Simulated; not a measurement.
Al I, 13 electrons, occupied as [Ne] 3s2 3p1.

All-electron calculation, scalar-relativistic Kohn-Sham, HCTH/407, spin-polarised, spherical densities, point nucleus; open shells are filled with parallel spins first. Program: a radial shooting solver on a logarithmic mesh with Libxc functionals.

Energy parts (eV):
total: -6607.982
kinetic: 6615.659
electron-nucleus: -15799.020
Hartree: 3082.040
exchange-correlation: -506.661

Orbitals (lengths in bohr, moments of r in powers of bohr; <r^-3> diverges for s and p1/2):
\begin{tabular}{lrrr}
orbital & occ. & eigenvalue (eV) & <r^-3> \\ \hline
1s up & 1 & -1510.054 & - \\
1s down & 1 & -1509.998 & - \\
2s up & 1 & -109.2460 & - \\
2s down & 1 & -109.2203 & - \\
2p up & 3 & -70.7182 & 35.94 \\
2p down & 3 & -70.6657 & 35.89 \\
3s up & 1 & -8.1799 & - \\
3s down & 1 & -7.1866 & - \\
3p up & 1 & -3.0978 & 1.361 \\
3p down & 0 & -2.5432 & 1.024 \\
\end{tabular}

The highest occupied level is 3p up at -3.098 eV. The density falls to 0.001 e/bohr^3 at r = 4.55 bohr. Spin moment in Bohr magnetons: 1.

Timing: the calculation behind this needed 0.18 s on one thread (processor not recorded).
